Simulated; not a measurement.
Lu+, configuration [Xe] 4f14 6s2.

Calculated with a radial shooting solver on a logarithmic mesh with Libxc functionals: scalar-relativistic Kohn-Sham, LDA (Slater exchange, Perdew-Wang correlation), spin-polarised, spherical densities, finite nucleus; Fermi nuclear charge, rms radius 5.37 fm.

Energy parts (hartree):
total: -14552.4543
kinetic: 15892.5276
electron-nucleus: -35842.4729
Hartree: 5688.5363
exchange-correlation: -291.0453

Orbitals (lengths in bohr, moments of r in powers of bohr; <r^-3> diverges for s and p1/2):
| orbital | occ. | eigenvalue (hartree) | <r^-3> | <r^2> |
|---|---|---|---|---|
| 1s | 2 | -2321.801 | - | 0.0005129 |
| 2s | 2 | -395.5660 | - | 0.007930 |
| 2p | 6 | -348.2590 | 16840 | 0.006498 |
| 3s | 2 | -89.87654 | - | 0.05178 |
| 3p | 6 | -75.67418 | 3694 | 0.05232 |
| 3d | 10 | -58.56649 | 483.3 | 0.04347 |
| 4s | 2 | -18.12975 | - | 0.2584 |
| 4p | 6 | -13.46557 | 845.1 | 0.2940 |
| 4d | 10 | -7.37457 | 93.31 | 0.3486 |
| 4f | 14 | -0.68994 | 13.93 | 0.6890 |
| 5s | 2 | -2.57951 | - | 1.538 |
| 5p | 6 | -1.49406 | 108.3 | 2.184 |
| 5d | 0 | -0.34805 | 4.306 | 6.623 |
| 5f | 0 | -0.03856 | 0.008509 | 167.3 |
| 6s | 2 | -0.41476 | - | 11.77 |
| 6p | 0 | -0.24546 | 10.13 | 19.61 |
| 7s | 0 | -0.11582 | - | 62.33 |

The highest occupied level is 6s at -11.286 eV. The density falls to 0.001 e/bohr^3 at r = 4.61 bohr.

Time and hardware: the run behind this took 9 s of wall time on one thread (processor not recorded).
